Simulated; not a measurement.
The numbers below are computed, except where a source is named.
All-electron atom: Fl in [Rn] 5f14 6d10 7s2 7p2 (a chosen configuration; the ground configuration is not known). Level of theory: Dirac Kohn-Sham, PBE, spin-unpolarised, spherical densities, point nucleus; open shells fill j = l - 1/2 first (a radial shooting solver on a logarithmic mesh with Libxc functionals).

X-ray form factor f0, the Fourier transform of the density (f0(0) = 114):

sin(theta)/lambda (1/angstrom)  f0 (electrons)
0.05                                   112.515
0.1                                    108.606
0.15                                   103.385
0.2                                     97.767
0.25                                    92.273
0.3                                     87.129
0.4                                     78.053
0.5                                     70.400
0.6                                     63.874
0.8                                     53.437
1                                       45.697
1.25                                    38.704
1.5                                     33.556
2                                       25.779

The calculation behind this needed 0.25 s of wall time on one thread (processor not recorded).
